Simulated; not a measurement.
The numbers below are computed, except where a source is named.
Ac6+, configuration [Hg] 6p3.

Level of theory: non-relativistic Kohn-Sham, LDA (Slater exchange, Perdew-Wang correlation), spin-unpolarised, spherical densities, point nucleus; relativity is left out, which matters for an element this heavy (a radial shooting solver on a logarithmic mesh with Libxc functionals).

Energy parts (Ry):
total: -47417.7338
kinetic: 47404.3116
electron-nucleus: -112155.9109
Hartree: 18134.9762
exchange-correlation: -801.1108

Orbitals (lengths in bohr, moments of r in powers of bohr):
orbital  occ.  eigenvalue (Ry)      <r>       <r^4>   <1/r>
1s          2        -6890.894  0.01700   3.754e-07   88.40
2s          2        -1189.892  0.07125  0.00005909   20.93
2p          6        -1150.176  0.06010  0.00003668   20.98
3s          2        -299.2699   0.1779    0.001925   8.210
3p          6        -279.9387   0.1689    0.001675   8.175
3d         10        -243.7156   0.1465    0.001078   8.123
4s          2        -76.92372   0.3826     0.03851   3.687
4p          6        -68.13086   0.3827     0.03996   3.609
4d         10        -51.74820   0.3807     0.04262   3.454
4f         14        -29.16336   0.3718     0.04716   3.200
5s          2        -19.96521   0.8008      0.7179   1.686
5p          6        -16.66077   0.8388      0.8869   1.595
5d         10        -10.94769   0.9442       1.527   1.391
6s          2         -6.53422    1.687       13.65  0.7681
6p          3         -5.50712    1.833       19.23  0.7035

The highest occupied level is 6p at -74.928 eV. Summed over all electrons, <r^2> = 39.57 bohr^2, which gives a Langevin (diamagnetic) susceptibility term of -31.3 x 10^-6 cm^3/mol. The electron density at the nucleus is 5.076e+05 e/bohr^3. Virial ratio -V/T = 2.00028. The density falls to 0.001 e/bohr^3 at r = 3.32 bohr. For comparison, the ionisation energy in NIST's Atomic Spectra Database is 79 eV (theoretical). In exact Kohn-Sham theory the highest level is minus the ionisation energy, but local and semilocal functionals leave it too shallow, through self-interaction and a potential that decays too fast; potentials with the right tail come closer.

Beside tabulated values, note that spin-unpolarised runs miss the spin-polarisation part of the exchange energy of open shells.

Timing: the run behind this needed 0.16 s of wall time on one thread (processor not recorded).
